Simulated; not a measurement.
Reactions of C$_{2}$H$_{10}$BNSi, SMILES `CB(C)N[SiH3]`.

Isolated molecules relaxed with PBE0-D4/def2-TZVP; ΔE leaves out vibrations. CBS: MP2 limit from def2 TZ/QZ plus the TZ coupled-cluster correction, frozen cores. This one scheme is used for every species. Double bonds are as drawn, so ΔE can hold a change between cis and trans. DFT in def2-TZVPP. B3LYP here is the variant with VWN-RPA as its local correlation; programs differ in this. def2 core potentials past Kr. For As, Br, Ga, Mg, Se, Sn outer-core shells are correlated without core-valence functions, which leaves a few kJ/mol of doubt a bond. Scalar relativity is left out up to krypton. One conformer a species, not always the lowest. Close contacts that the SMILES don't draw, and that count in the energies: Br···B 2.66 Å in `B[SiH](F)Br`.

| reaction | B3LYP-D4 (kJ/mol) | PBE0-D4 (kJ/mol) | MP2/CBS(def2) (kJ/mol) | ωB97X-V (kJ/mol) | CCSD(T)/CBS(def2) (kJ/mol) |
| --- | --- | --- | --- | --- | --- |
| `CB(C)N[SiH3]` + `N[AsH2]` → `[SiH3]N[AsH2]` + `CB(C)N` | -17 | -16 | -18 | -16 | -16 |
| `CB(C)N[SiH3]` + `NB(N)O` → `CNB(N)O` + `CBN[SiH3]` | 77 | 81 | 85 | 77 | 82 |
| `CB(C)N[SiH3]` + `[OH][Mg][N]([SiH3])[SiH3]` → `[SiH3][O][Mg][N]([SiH3])[SiH3]` + `CB(C)N` | -82 | -79 | -84 | -81 | -85 |
| `CB(C)N[SiH3]` + `B[SiH](F)Br` → `BB(C)C` + `F[SiH](Br)N[SiH3]` | 37 | 44 | 34 | 32 | 35 |
| `CB(C)N[SiH3]` + `[OH][Ga]([OH])[Br]` → `C[O][Ga]([OH])[Br]` + `CBN[SiH3]` | 97 | 105 | 111 | 99 | 105 |
| `CB(C)N[SiH3]` + `[OH][SnH2][F]` → `CB(C)F` + `[OH][SnH2][NH][SiH3]` | 26 | 25 | 21 | 24 | 21 |
| `CB(C)N[SiH3]` + `C[SeH]` → `C[Se][SiH3]` + `CB(C)N` | -20 | -28 | -25 | -20 | -22 |
| `CB(C)N[SiH3]` + `O=CO` → `CB(C)OC=O` + `N[SiH3]` | 20 | 24 | 21 | 18 | 19 |
| `CB(C)N[SiH3]` + `C/N=C\N` → `C/N=C/N[SiH3]` + `CB(C)N` | -25 | -25 | -24 | -24 | -24 |
| `CB(C)N[SiH3]` + `C=C=N` → `C=C=NB(C)C` + `N[SiH3]` | 6 | 8 | 8 | 15 | 14 |

Largest T1 diagnostic: 0.016, for `O=CO`.

Wall times of runs on species here (5 to 15 atoms): PBE0-D4/def2-TZVPP single point (26 runs), 0.6 to 11 s each on 2 to 4 threads, plus one NVIDIA H100 GPU for one of the runs; PBE0-D4/def2-TZVP vibrational analysis (21 runs), 15 s to 9.2 min each on 2 to 4 threads, plus one NVIDIA H100 GPU for 2 of the runs. They ran on various AMD EPYC, Arm Neoverse and Intel Xeon processors (where recorded). Some hosts and some GPUs were shared, so the times are rough. The program was a development build.
